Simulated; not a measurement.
Computed with an electronic-structure code on PBE0-D4/def2-TZVP structures; ΔE is electronic, products minus reactants. CCSD(T)/CBS adds triple-zeta CCSD(T) − MP2 to the extrapolated MP2 energy (def2 sets, frozen cores). This one scheme is used for every species. Functionals use def2-TZVPP. For Br outer-core shells are correlated without core-valence functions, which leaves a few kJ/mol of doubt a bond. Scalar relativity is left out up to krypton. One conformer a species, not always the lowest.

Reaction (ligand exchange at a B–Cl bond): `CCB(Cl)Cl` + HBr → `CCB(Cl)Br` + HCl

| level | ΔE (kcal/mol) |
| --- | --- |
| LDA (SPW92) | 2.9 |
| BLYP-D4 | 2.9 |
| r2SCAN0-D4 | 2.6 |
| CAM-B3LYP-D4 | 3.2 |
| RPA@PBE/def2-TZVPP | 1.8 |
| CCSD(T)/def2-SVP | 4.7 |
| MP2/def2-QZVPP | 1.3 |
| CCSD/CBS(def2) | 1.6 |

(1) What does CCSD(T)/CBS give? (Best estimate.)

Largest T1 diagnostic among the species: 0.010.

## Answers

(1) The program gave: +1.5 kcal/mol. The listed levels differ from it by 1.4, 1.4, 1.1, 1.7, 0.3, 3.2, -0.2, 0.1 kcal/mol.

At CCSD(T), def2-SVP lies +3.2 kcal/mol from the extrapolated value and def2-TZVPP +0.4 kcal/mol. In def2-TZVPP, CCSD(T) changes the Hartree–Fock value by −1.2 kcal/mol (the triples alone add −0.1 kcal/mol) and MP2 changes it by −1.7 kcal/mol.

CCSD(T)/CBS has its own doubt, a few kJ/mol and more with outer-core shells, so smaller differences from it don't rank the levels.

Wall times of runs on species here (2 to 10 atoms): BLYP-D4/def2-TZVPP single point (4 runs), 0.2 to 2.4 s each; CCSD(T)/def2-SVP single point (4 runs), 0.1 to 9 s each; PBE0-D4/def2-TZVP relaxation (4 runs), 0.65 to 33 s each; PBE0-D4/def2-TZVP vibrational analysis (4 runs), 1.5 s to 2.9 min each. They ran on 2 to 4 threads of AMD EPYC 7R13 or Arm Neoverse V1 (where recorded). Some hosts were shared, and the program was a development build.
